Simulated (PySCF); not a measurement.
Atoms are numbered as in `[SiH3:1][S:2][c:3]1[cH:4][cH:5][cH:6][s:7]1`; H(Xn) means a hydrogen on atom n.

Geometry: GFN2-xTB; GIAO shifts from PySCF, gas phase, non-relativistic, averaged over equivalent atoms.

At PBE0/pcSseg-1 (170 basis functions, 22 s wall time on 1 thread of an Arm Neoverse V2, shared host):
```json
{"atoms": "Si1", "δ (ppm)": "-59.1"}
{"atoms": "C3", "δ (ppm)": "146.7"}
{"atoms": "C5", "δ (ppm)": "132.2"}
{"atoms": "C6", "δ (ppm)": "131.2"}
{"atoms": "C4", "δ (ppm)": "130.2"}
{"atoms": "H(C5)", "δ (ppm)": "7.16"}
{"atoms": "H(C4)", "δ (ppm)": "7.08"}
{"atoms": "H(C6)", "δ (ppm)": "6.91"}
{"atoms": "H(Si1)", "δ (ppm)": "4.85"}
```

References, each an isolated molecule treated in the same way: ²⁹Si (349.16 ppm), ¹³C (186.93 ppm), ¹H (31.72 ppm) vs TMS.

Problem. Predict the values at KT3/def2-SVPD on the same geometry.

Solution. 
| atoms | δ at KT3/def2-SVPD | change |
| --- | --- | --- |
| Si1 | -56.3 | +2.8 |
| C3 | 127.5 | -19.2 |
| C5 | 112.6 | -19.6 |
| C6 | 111.5 | -19.7 |
| C4 | 110.8 | -19.4 |
| H(C5) | 6.96 | -0.20 |
| H(C4) | 6.87 | -0.21 |
| H(C6) | 6.83 | -0.08 |
| H(Si1) | 5.05 | +0.20 |

δ = σ(ref) − σ, references computed at the same level: TMS for ²⁹Si (402.64 ppm) and ¹³C (191.88 ppm) and ¹H (31.96 ppm).

The largest change is at C6 (aromatic CH next to the ring sulfur). Cost: 206 basis functions, 31 s wall time on 1 thread of an Arm Neoverse V2, shared host. The order of the carbon signals is the same at both levels.
